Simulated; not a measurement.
Reactions of CH$_{6}$AlNSi, SMILES `C=[N][AlH][SiH3]`.

Gas-phase electronic energies from the program, PBE0-D4/def2-TZVP geometries. CCSD(T)/CBS is the MP2 limit (def2-TZVPP, def2-QZVPP) plus CCSD(T) − MP2 in def2-TZVPP, frozen cores. This one scheme is used for every species. Each species was taken in one conformer, which may not be the lowest.

(1) Order these by ΔE at CCSD(T)/CBS, lowest first. (Estimate.)
A. `C=[N][AlH][SiH3]` → `[AlH2]/[N]=C\[SiH3]`
B. `C=[N][AlH][SiH3]` → `C[SiH]1[NH][AlH]1`
C. `C=[N][AlH][SiH3]` + `C=C(Cl)[SiH2]S` → `C=[C](Cl)[AlH][SiH3]` + `C=N[SiH2]S`
D. `C=[N][AlH][SiH3]` + `CCCl` → `[SiH3][AlH][CH2]CCl` + `C=N`
E. `C=[N][AlH][SiH3]` + `BC(F)[SiH3]` → `F[CH]([SiH3])[AlH][SiH3]` + `BN=C`
F. `C=[N][AlH][SiH3]` + H₂ → `[AlH2][SiH3]` + `C=N`
G. `C=[N][AlH][SiH3]` + H₂S → `C=[N][AlH][SH]` + SiH₄
H. `C=[N][AlH][SiH3]` → `C=[N][AlH2]` + `[SiH2]`

Largest T1 diagnostic: 0.016, for `BN=C`.

Results:

(1) G (-106.4 kJ/mol), B (-91.9 kJ/mol), E (-9.1 kJ/mol), A (+21.5 kJ/mol), C (+31.9 kJ/mol), F (+67.5 kJ/mol), D (+91.4 kJ/mol), H (+245.5 kJ/mol).

Wall-clock times of runs on species here: PBE0-D4/def2-TZVP vibrational analysis (16 runs), 0.15 s to 3.1 min each. They ran on 2 to 4 threads of various AMD EPYC, Arm Neoverse and Intel Xeon processors (where recorded). Some shared hosts; development build.
